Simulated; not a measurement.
The gradient vanishes at this geometry of [disilylmethane]+.

```xyz
11

Si     1.2546     0.7784     0.1700
C      0.2871    -0.8996    -0.1552
Si    -1.4843    -0.0583    -0.0458
H      2.4960     0.2148    -0.4954
H      0.6666     1.9071    -0.5990
H      1.3589     1.0045     1.6297
H      0.5394    -1.6128     0.6402
H      0.4050    -1.3467    -1.1508
H     -1.8396     0.5019    -1.3696
H     -1.5641     0.9046     1.0845
H     -2.1198    -1.3939     0.2914
```
Charge +1, spin multiplicity 2.

### Question
Is this stationary point a minimum or a saddle point for PBE/def2-TZVP, unrestricted? Give the evidence from the Hessian.

### Answer
Minimum. Harmonic wavenumbers (cm⁻¹): 111, 152, 193, 375, 424, 482, 495, 526, 654, 687, 760, 781, 798, 812, 829, 834, 902, 908, 1346, 2005, 2030, 2212, 2219, 2258, 2262, 3027, 3107. No other multiplicity that converged ends lower. At this point <S²> = 0.75.
